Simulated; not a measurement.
Ds7+, 103 electrons, occupied as [Rn] 5f14 6d3 (not the ground configuration).

All-electron calculation, scalar-relativistic Kohn-Sham, PBEsol, spin-polarised, spherical densities, finite nucleus; open shells are filled with parallel spins first (spin-orbit coupling, left out, can overturn this in heavy ions); Fermi nuclear charge, rms radius 6.05 fm (estimated from 0.836 A^(1/3) + 0.57 fm). Program: a radial shooting solver on a logarithmic mesh with Libxc functionals.

Energy parts (hartree):
| part | energy |
|---|---|
| total | -44653.1265 |
| kinetic | 58171.4555 |
| electron-nucleus | -117834.0031 |
| Hartree | 15655.5876 |
| exchange-correlation | -646.1665 |

Orbitals (lengths in bohr, moments of r in powers of bohr; r(max) is where P^2 peaks):
orbital,occ.,eigenvalue (hartree),<r^4>,r(max)
1s down,1,-6723.554,6.996e-08,0.005538
1s up,1,-6723.554,6.996e-08,0.005538
2s up,1,-1359.080,8.625e-06,0.03556
2s down,1,-1359.075,8.625e-06,0.03556
2p up,3,-1035.612,0.00001010,0.03265
2p down,3,-1035.607,0.00001010,0.03265
3s up,1,-364.7103,0.0003062,0.1026
3s down,1,-364.7080,0.0003062,0.1026
3p up,3,-278.1664,0.0004422,0.1106
3p down,3,-278.1641,0.0004422,0.1106
3d up,5,-223.4689,0.0003551,0.09151
3d down,5,-223.4651,0.0003551,0.09151
4s up,1,-105.3256,0.005741,0.2275
4s down,1,-105.3212,0.005740,0.2275
4p up,3,-77.29603,0.009142,0.2532
4p down,3,-77.29200,0.009141,0.2532
4d up,5,-56.47613,0.01113,0.2558
4d down,5,-56.47137,0.01113,0.2558
4f up,7,-36.84094,0.01026,0.2159
4f down,7,-36.83639,0.01026,0.2159
5s up,1,-29.18843,0.08437,0.4544
5s down,1,-29.17831,0.08438,0.4544
5p up,3,-19.90295,0.1525,0.5185
5p down,3,-19.89394,0.1524,0.5185
5d up,5,-12.39337,0.2663,0.5713
5d down,5,-12.38400,0.2652,0.5713
6s up,1,-7.78461,1.502,0.9094
6s down,1,-7.74131,1.472,0.9072
5f up,7,-5.50602,0.7002,0.6389
5f down,7,-5.48654,0.6808,0.6386
6p up,3,-5.30937,3.428,1.098
6p down,3,-5.23045,3.352,1.092
6d up,3,-3.32430,9.368,1.371
6d down,0,-3.21923,9.436,1.362

The highest occupied level is 6d up at -90.459 eV. The density falls to 0.001 e/bohr^3 at r = 2.91 bohr. Spin moment in Bohr magnetons: 3.

Time and hardware: the calculation behind this took 0.37 s of wall time on one thread (processor not recorded).
